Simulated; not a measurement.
Cl2F2H2Si2 (`F[SiH](F)[SiH](Cl)Cl`). Charge 0, multiplicity 1.

```xyz
8

F    -0.902    2.116    0.141
Si    0.325    1.118    0.301
F     0.788    1.173    1.821
Si   -0.387   -1.060   -0.206
Cl    1.224   -2.301    0.033
Cl   -0.986   -1.067   -2.164
H     1.436    1.600   -0.546
H    -1.499   -1.579    0.620
```

Task: What are the harmonic wavenumbers in cm⁻¹ at PBE0-D4/def2-TZVP (finite differences of forces, unscaled)? (Best estimate.)

Result: the program gave: 26, 65, 123, 161, 190, 225, 332, 457, 543, 585, 716, 773, 809, 828, 892, 951, 2251, 2253.

Task: Is this a minimum?

Result: Yes, all 18 modes are real.

Task: Give the ideal-gas thermochemistry at 298.15 K and 1 bar (rigid rotor, harmonic oscillator; point group Cs, symmetry number 1).

Result: Zero-point energy 72.8 kJ/mol; H(298) − E = 97.3 kJ/mol; entropy 399.9 J/(mol·K), of which translation 172.7, rotation 125.1, vibration 102.2; G(298) − E = -21.9 kJ/mol. Modes under 100 cm⁻¹ are hindered rotations or soft bends, so the harmonic entropy is rough.

Task: Rotational constants (cm⁻¹)?

Result: 0.05947, 0.03485, 0.02331.

Wall times of runs on this molecule (8 atoms): PBE0-D4/def2-TZVP relaxation, 20 s; PBE0-D4/def2-TZVP vibrational analysis, 1.7 min. They ran on 4 threads of Intel Xeon Platinum 8488C. The hosts were shared, so the times are rough. The program was a development build.
